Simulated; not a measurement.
Stretching the Ge1–Cl3 bond in ClGeH (SMILES [Cl][GeH]) (multiplicity 1 held, fragments rigid). Energies count from the point at 2.207 Å.
Geometry at that point (charge 0, multiplicity 1):
```xyz
3

Ge     0.52862    -0.16249     0.50490
H      1.62035    -0.38333    -0.65158
Cl    -1.09037     0.32841    -0.91207
```

R- and RO- levels are restricted; in cc, def2 and unpolarised 6-31G sets they are followed outwards from rest. Unrestricted levels (U-) break spin symmetry where that is lower. Active spaces are followed from a long bond inwards. Curves can end on different states.

Correlated levels freeze the cores. Filled d and f shells under p-block atoms count as core.

Codes used: the program with Gaussian orbitals. Each number belongs to the level named beside it.

```
level                                   energy at R = 7.062 Å (kcal/mol)
--------------------------------------  --------------------------------
U-r2SCAN/def2-TZVPP                                                90.45
R-B3LYP/def2-TZVPP                                                104.18
U-B3LYP/def2-TZVPP                                                 88.05
U-wB97X-V/def2-TZVPP                                               97.41
R-SCS-MP2/def2-TZVPP                                          (withheld)
U-CCSD/def2-TZVPP                                                  90.05
R-CCSD(T)/def2-TZVPP                                             -167.68
FIC-MRCISD on CASSCF(6,4)/def2-TZVPP                               90.42
FIC-MRCISD+Q on CASSCF(6,4)/def2-TZVPP                             91.90
```

The R-CCSD(T) curve has turned over by this distance: its negative value is a failure of coupled cluster on a closed-shell reference, not the bond's true energy.

### Question
Some entries are withheld; supply them.

### Answer

- R-SCS-MP2/def2-TZVPP, energy at R = 7.062 Å (kcal/mol): 123.78

Doubts at one or more of the structures used: a spin-contaminated determinant (U-r2SCAN/def2-TZVPP, U-B3LYP/def2-TZVPP, U-wB97X-V/def2-TZVPP, U-CCSD/def2-TZVPP); a restricted determinant that unrestricted orbitals would lower (R-B3LYP/def2-TZVPP, R-SCS-MP2/def2-TZVPP, R-CCSD(T)/def2-TZVPP); other coupled-cluster roots lie near (R-CCSD(T)/def2-TZVPP); T1 above 0.05 (R-CCSD(T)/def2-TZVPP); active orbitals that take no part (FIC-MRCISD on CASSCF(6,4)/def2-TZVPP, FIC-MRCISD+Q on CASSCF(6,4)/def2-TZVPP).
